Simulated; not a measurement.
The same molecule with X = F, Cl, Br. PBE0-D4/def2-TZVP geometries, multiplicity 1. Each molecule was computed in one conformer, which needn't be the lowest.

Scalar relativity is left out up to krypton. Spin–orbit coupling is left out; it splits and shifts lone-pair levels of the heavy atoms by tenths of an eV.

```csv
X,molecule,mean X–C bond length / Å,HOMO–LUMO gap (B3LYP/def2-TZVPP) / eV,LUMO energy (PBE0/def2-TZVPP) / eV,HOMO energy (B3LYP/def2-TZVPP) / eV
Cl,`C=C(Cl)OC`,1.746,6.75,0.16,-6.83
Br,`C=C(Br)OC`,1.917,6.58,-0.02,-6.86
```

Question: Give the row for X = F, `C=C(F)OC`. (Estimate.)

Answer: the program gave:
```
X    molecule  mean X–C bond length / Å  HOMO–LUMO gap (B3LYP/def2-TZVPP) / eV  LUMO energy (PBE0/def2-TZVPP) / eV  HOMO energy (B3LYP/def2-TZVPP) / eV
F  `C=C(F)OC`                     1.339                                   7.23                                0.79                                -6.74
```

From F to Br the mean X–C bond length rises at each step, by 0.578 Å in all; the HOMO–LUMO gap (B3LYP/def2-TZVPP) falls at each step, by 0.65 eV in all; the LUMO energy (PBE0/def2-TZVPP) falls at each step, by 0.81 eV in all; the HOMO energy (B3LYP/def2-TZVPP) falls at each step, by 0.12 eV in all. Bonds lengthen as the atom grows down the group.

Positive LUMOs are unbound, so they and the gaps depend on the basis.

B3LYP here is the variant with VWN-RPA as its local correlation; programs differ in this.

Wall times of runs on species here (10 atoms): PBE0-D4/def2-TZVPP single point (3 runs), 1.9 to 2.8 s each; PBE0-D4/def2-TZVP relaxation (3 runs), 26 to 55 s each; PBE0-D4/def2-TZVP vibrational analysis, 99 s. They ran on 4 threads of Arm Neoverse V2 or Intel Xeon Platinum 8259CL. The hosts were shared, and the program was a development build.
